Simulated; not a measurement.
Species: the fermium ion Fm+. Configuration: [Rn] 5f13 (not the ground configuration).

Calculated with a radial shooting solver on a logarithmic mesh with Libxc functionals: scalar-relativistic Kohn-Sham, SCAN, spin-polarised, spherical densities, finite nucleus; open shells are filled with parallel spins first (spin-orbit coupling, left out, can overturn this in heavy ions); meta-GGA in the generalised Kohn-Sham scheme; Fermi nuclear charge, rms radius 5.89 fm (estimated from 0.836 A^(1/3) + 0.57 fm).

Energy parts (hartree):
total: -34697.5735
kinetic: 42396.3410
electron-nucleus: -89304.0963
Hartree: 12762.2297
exchange-correlation: -552.0479

Orbitals (lengths in bohr, moments of r in powers of bohr; <r^-3> diverges for s and p1/2):
1s down: occ. 1; eigenvalue (hartree) -5244.326; <r> 0.01200; <r^4> 1.240e-07; <1/r> 143.7
1s up: occ. 1; eigenvalue (hartree) -5244.326; <r> 0.01200; <r^4> 1.240e-07; <1/r> 143.7
2s up: occ. 1; eigenvalue (hartree) -1014.877; <r> 0.05030; <r^4> 0.00001622; <1/r> 33.98
2s down: occ. 1; eigenvalue (hartree) -1014.877; <r> 0.05030; <r^4> 0.00001622; <1/r> 33.98
2p up: occ. 3; eigenvalue (hartree) -815.6134; <r> 0.04810; <r^4> 0.00001625; <1/r> 26.92; <r^-3> 68380
2p down: occ. 3; eigenvalue (hartree) -815.6131; <r> 0.04810; <r^4> 0.00001625; <1/r> 26.92; <r^-3> 68380
3s up: occ. 1; eigenvalue (hartree) -263.5176; <r> 0.1300; <r^4> 0.0005697; <1/r> 12.41
3s down: occ. 1; eigenvalue (hartree) -263.5133; <r> 0.1300; <r^4> 0.0005697; <1/r> 12.41
3p up: occ. 3; eigenvalue (hartree) -209.0764; <r> 0.1363; <r^4> 0.0007308; <1/r> 10.46; <r^-3> 17160
3p down: occ. 3; eigenvalue (hartree) -209.0714; <r> 0.1363; <r^4> 0.0007308; <1/r> 10.46; <r^-3> 17160
3d up: occ. 5; eigenvalue (hartree) -167.6624; <r> 0.1247; <r^4> 0.0005735; <1/r> 9.589; <r^-3> 1749
3d down: occ. 5; eigenvalue (hartree) -167.6577; <r> 0.1247; <r^4> 0.0005735; <1/r> 9.589; <r^-3> 1749
4s up: occ. 1; eigenvalue (hartree) -70.59199; <r> 0.2793; <r^4> 0.01103; <1/r> 5.433
4s down: occ. 1; eigenvalue (hartree) -70.58845; <r> 0.2793; <r^4> 0.01103; <1/r> 5.433
4p up: occ. 3; eigenvalue (hartree) -52.82571; <r> 0.3044; <r^4> 0.01603; <1/r> 4.672; <r^-3> 4716
4p down: occ. 3; eigenvalue (hartree) -52.82271; <r> 0.3044; <r^4> 0.01603; <1/r> 4.672; <r^-3> 4716
4d up: occ. 5; eigenvalue (hartree) -36.97046; <r> 0.3148; <r^4> 0.01976; <1/r> 4.211; <r^-3> 446.0
4d down: occ. 5; eigenvalue (hartree) -36.96676; <r> 0.3148; <r^4> 0.01975; <1/r> 4.211; <r^-3> 446.0
4f up: occ. 7; eigenvalue (hartree) -20.98562; <r> 0.3048; <r^4> 0.02013; <1/r> 3.868; <r^-3> 102.7
4f down: occ. 7; eigenvalue (hartree) -20.97955; <r> 0.3048; <r^4> 0.02012; <1/r> 3.868; <r^-3> 102.7
5s up: occ. 1; eigenvalue (hartree) -16.23255; <r> 0.5679; <r^4> 0.1806; <1/r> 2.504
5s down: occ. 1; eigenvalue (hartree) -16.21293; <r> 0.5677; <r^4> 0.1804; <1/r> 2.506
5p up: occ. 3; eigenvalue (hartree) -10.56340; <r> 0.6430; <r^4> 0.3048; <1/r> 2.133; <r^-3> 1206
5p down: occ. 3; eigenvalue (hartree) -10.53845; <r> 0.6428; <r^4> 0.3048; <1/r> 2.134; <r^-3> 1208
5d up: occ. 5; eigenvalue (hartree) -5.13064; <r> 0.7426; <r^4> 0.5900; <1/r> 1.794; <r^-3> 96.41
5d down: occ. 5; eigenvalue (hartree) -5.10431; <r> 0.7428; <r^4> 0.5916; <1/r> 1.794; <r^-3> 96.45
6s up: occ. 1; eigenvalue (hartree) -2.26222; <r> 1.272; <r^4> 4.825; <1/r> 1.041
6s down: occ. 1; eigenvalue (hartree) -2.25158; <r> 1.272; <r^4> 4.829; <1/r> 1.041
6p up: occ. 3; eigenvalue (hartree) -1.03347; <r> 1.649; <r^4> 14.75; <1/r> 0.7784; <r^-3> 158.6
6p down: occ. 3; eigenvalue (hartree) -1.02243; <r> 1.652; <r^4> 14.91; <1/r> 0.7776; <r^-3> 158.5
5f up: occ. 7; eigenvalue (hartree) -0.25401; <r> 1.170; <r^4> 8.978; <1/r> 1.178; <r^-3> 10.81
5f down: occ. 6; eigenvalue (hartree) -0.23334; <r> 1.183; <r^4> 9.938; <1/r> 1.171; <r^-3> 10.70

The highest occupied level is 5f down at -6.349 eV. Spin moment in Bohr magnetons: 1. The spin density at the nucleus is -19.91 e/bohr^3 (1s 0.00, 2s -1.21, 3s -5.30, 4s 5.58, 5s -23.25, 6s 4.28). Summed over all electrons, <r^2> = 59.03 bohr^2, which gives a Langevin (diamagnetic) susceptibility term of -46.8 x 10^-6 cm^3/mol.

The calculation behind this took 0.39 s of wall time on one thread (processor not recorded).
